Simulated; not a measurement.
Reactions of C$_{2}$H$_{9}$NOSi, SMILES `C[Si](C)(N)O`.

Gas-phase electronic energies from the program, PBE0-D4/def2-TZVP geometries. CCSD(T)/CBS is the MP2 limit (def2-TZVPP, def2-QZVPP) plus CCSD(T) − MP2 in def2-TZVPP, frozen cores. This one scheme is used for every species, atoms too. Functionals use def2-TZVPP. No spin–orbit coupling; open shells (•) take unrestricted orbitals. Spin–orbit coupling would lower the free atoms: a little for C, O, Si. Elements past krypton have def2 core potentials. For Zr outer-core shells are correlated without core-valence functions, so the limit isn't a true one: a few kJ/mol of doubt a bond, and 10 to 20 or more in all where bonds break to atoms. One conformer a species, not always the lowest.

```
                                                                               reaction  HF/CBS(def2) (kJ/mol)  r2SCAN-D4 (kJ/mol)  CCSD/CBS(def2) (kJ/mol)
                                               `C[Si](C)(N)O` + H₂ → `C[SiH](N)O` + CH₄                    -44                 -17                      -23
                                           `C[Si](C)(N)O` → 2 C• + 9 H• + N• + O• + Si•                   3920                5326                     5276
                                      `C[Si](C)(N)O` → `[CH2]` (triplet) + `C[SiH](N)O`                    331                 464                      473
                                            `C[Si](C)(N)O` + H₂O → `C[Si](C)(O)O` + NH₃                    -54                 -49                      -45
                                           `C[Si](C)(N)O` + HCl → `C[Si](N)(O)Cl` + CH₄                   -131                -126                     -121
`C[Si](C)(N)O` + `C#[C][Zr]([OH])([OH])[F]` → `C#[C][Zr]([OH])([F])[O]C` + `C[SiH](N)O`                     76                  93                       94
                                                       `C[Si](C)(N)O` → `C[Si]C` + `NO`                    635                 644                      636
                 `C[Si](C)(N)O` + `C[SiH](O)[SiH3]` → `CC[SiH](O)[SiH3]` + `C[SiH](N)O`                     55                  64                       59
                           `C[Si](C)(N)O` + `N[SiH](N)O` → `CN[SiH](N)O` + `C[SiH](N)O`                     80                  93                       91
```

Problem. Give the CCSD(T)/CBS values in the same order. (An estimate is asked.)

Solution. Computed: -19, 5340, 484, -44, -120, 94, 635, 59, 92 kJ/mol.

Largest T1 diagnostic: 0.017, for `C#[C][Zr]([OH])([OH])[F]`.

Wall times of runs on species here (2 to 15 atoms): PBE0-D4/def2-TZVPP single point (18 runs), 0.05 to 8.5 s each on 2 to 4 threads, plus one NVIDIA H100 GPU for 3 of the runs; CCSD(T)/def2-QZVPP single point (7 runs), 0.15 to 10 s each on 2 threads, plus one NVIDIA H100 GPU for one of the runs; PBE0-D4/def2-TZVP relaxation (18 runs), 0.15 to 92 s each on 2 to 4 threads, plus one NVIDIA H100 GPU for 3 of the runs; PBE0-D4/def2-TZVP vibrational analysis (15 runs), 0.15 s to 3 min each on 2 to 4 threads, plus one NVIDIA H100 GPU for one of the runs. They ran on various AMD EPYC and Arm Neoverse processors (where recorded). Some hosts and some GPUs were shared, so the times are rough. The program was a development build.
